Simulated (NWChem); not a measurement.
```json
[
 {"": "A", "SMILES": "C1CC[CH]O1", "formula": "C4H7O, doublet", "geometry optimised at": "PBE0/def2-SVP, spin-unrestricted"},
 {"": "B", "SMILES": "C=[N]", "formula": "CH2N, doublet", "geometry optimised at": "PBE-D3(BJ)/def2-SVP, spin-unrestricted"},
 {"": "C", "SMILES": "I[SiH]I", "formula": "SiHI2, doublet", "geometry optimised at": "PBE-D3(BJ)/def2-SVP"},
 {"": "D", "SMILES": "COC([O])=O", "formula": "C2H3O3, doublet", "geometry optimised at": "B3LYP/6-31G* (spherical d), spin-unrestricted"}
]
```

Task: Rank by dipole moment, lowest first, as NWChem gives it at PBE/def2-SVP; def2 core potentials past Kr. Flexible species stand in one conformer each, which need not be the lowest.

Result: C (0.59 D), A (1.59 D), B (2.28 D), D (3.41 D)
